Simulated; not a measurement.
One composition, many first guesses: [BClH]+. Multiplicity 1 throughout.

Atoms are numbered as in this geometry, which each start damages in one way:

```xyz
3

B     -0.1174    -0.0032    -0.0009
Cl     1.3951     0.0448     0.0117
H     -1.2777    -0.0416    -0.0108
```
Charge +1, spin multiplicity 1.

Calculation: frozen-core CCSD(T)/def2-TZVP, restricted.

```json
[
 {"": "A", "start": "bond B1-Cl2 stretched by 1.4 A", "first stationary point": "minimum", "final structure": "same bonds", "point group": "C∞v", "ΔE (kcal/mol)": "0.0"},
 {"": "B", "start": "all coordinates scaled by 0.88", "first stationary point": "minimum", "final structure": "same bonds", "point group": "C∞v", "ΔE (kcal/mol)": "0.0"},
 {"": "C", "start": "bond B1-H3 stretched by 1.4 A", "first stationary point": "minimum", "final structure": "same bonds", "point group": "C∞v", "ΔE (kcal/mol)": "0.0"},
 {"": "D", "start": "all coordinates scaled by 1.25", "first stationary point": "minimum", "final structure": "same bonds", "point group": "C∞v", "ΔE (kcal/mol)": "0.0"},
 {"": "E", "start": "positions of B1 and Cl2 exchanged", "first stationary point": "minimum", "final structure": "lost B–H; formed Cl–H (bonds: 1 B–Cl, 1 Cl–H)", "point group": "Cs", "ΔE (kcal/mol)": "74.3"}
]
```

ΔE is the electronic energy of the final structure above the lowest one found. Bonds are judged by distance (1.2 times the sum of covalent radii, 1.32 for bridging hydrogen, 1.5 where pieces are held stiffly; atoms across a flat four-ring of two O, N, S or halogen bridges, and doubly bridged s-block atoms, are not joined). These are local relaxations, not a global search.
E: The log notes that the restricted HF determinant, a minimum among restricted ones, is lowered by spin polarisation, as is common in HF with low-lying triplets, stretched bonds or diradicals.
